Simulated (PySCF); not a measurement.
## What went wrong, or what changed?

The sound run of Bi(CH3)2F3 (singlet) uses PySCF 2.14.0, RKS PBE, Bi def2-SVP with ECP60, C def2-SVP, H def2-SVP, F def2-SVP; non-relativistic Hamiltonian with scalar-relativistic core potentials where named; density fitting; no spin-orbit coupling, grid (50, 194), threshold 1e-8 and 55 cycles at the relaxed geometry:
```xyz
12

Bi    0.0000    0.0000    0.0000
C     0.0000    0.0000    2.2559
H    -0.7803    0.7340    2.5184
H    -0.2455   -1.0428    2.5184
H     1.0258    0.3087    2.5184
C     0.0000    0.0000   -2.2559
H    -0.7803    0.7340   -2.5184
H     1.0258    0.3087   -2.5184
H    -0.2455   -1.0428   -2.5184
F     2.0059    0.5872    0.0000
F    -1.5115    1.4436    0.0000
F    -0.4944   -2.0308    0.0000
```
This run, with dm0 from free metal ions and neutral atoms, differs:

```python
mol = gto.M(atom='''
Bi     0.00000    -0.00000     0.00000
C      0.00000    -0.00000     2.25589
H     -0.78029     0.73404     2.51842
H     -0.24555    -1.04277     2.51842
H      1.02584     0.30873     2.51842
C     -0.00000     0.00000    -2.25589
H     -0.78029     0.73404    -2.51842
H      1.02584     0.30873    -2.51842
H     -0.24555    -1.04277    -2.51842
F      0.76778     0.22476     0.00000
F     -1.51153     1.44359     0.00000
F     -0.49442    -2.03082    -0.00000''',
    basis={'Bi': 'def2-SVP', 'C': 'def2-SVP', 'H': 'def2-SVP', 'F': 'def2-SVP'},
    ecp={'Bi': 'def2-SVP'},
    charge=0, spin=0)
mf = dft.RKS(mol, xc='PBE')
mf.grids.atom_grid = (50, 194)
mf = mf.density_fit()  # fitting sets: Bi def2-universal-JKFIT, C def2-universal-JKFIT, H def2-universal-JKFIT, F def2-universal-JKFIT
mf.conv_tol = 1e-08; mf.max_cycle = 96
mf.kernel(dm0)
mf.nuc_grad_method().kernel()
```

**Question.** What was changed, and how did it end?

**Answer.** One atom was put far too close to the first. It converged in 12 cycles, 263.788 eV from the sound run, largest force component 1217.60 eV/Å. The cycle limit differs too. These settings are unsound on purpose: the numbers aren't the compound's.
```
init E= -598.789460982367
cycle= 1 E= -583.342809572135  delta_E= 15.4  |g|= 1.04  |ddm|= 8.04
cycle= 2 E= -582.40608601911  delta_E= 0.937  |g|=    2  |ddm|= 6.92
cycle= 3 E= -583.571039816646  delta_E= -1.16  |g|= 0.44  |ddm|= 4.95
cycle= 4 E= -583.60125758402  delta_E= -0.0302  |g|= 0.153  |ddm|= 0.756
cycle= 5 E= -583.601382622034  delta_E= -0.000125  |g|= 0.144  |ddm|= 0.377
...
cycle= 10 E= -583.605453512658  delta_E= -5.76e-07  |g|= 0.000358  |ddm|= 0.0042
cycle= 11 E= -583.605453549854  delta_E= -3.72e-08  |g|= 6.56e-05  |ddm|= 0.00191
cycle= 12 E= -583.605453550577  delta_E= -7.23e-10  |g|= 4.06e-05  |ddm|= 0.000589
Extra cycle  E= -583.605453544932  delta_E= 5.65e-09  |g|= 0.000151  |ddm|= 0.00106
converged SCF energy = -583.605453544932
```

Run from Python with OMP_NUM_THREADS=2; the lines above give its settings.
It took 14 s on 2 threads of AMD EPYC 7R43 64-Core Processor (Zen 3), with other jobs on the host.

No frequency check is given that shows the relaxed geometry to be a minimum, and it was reached by following one of several unstable modes of a saddle point.
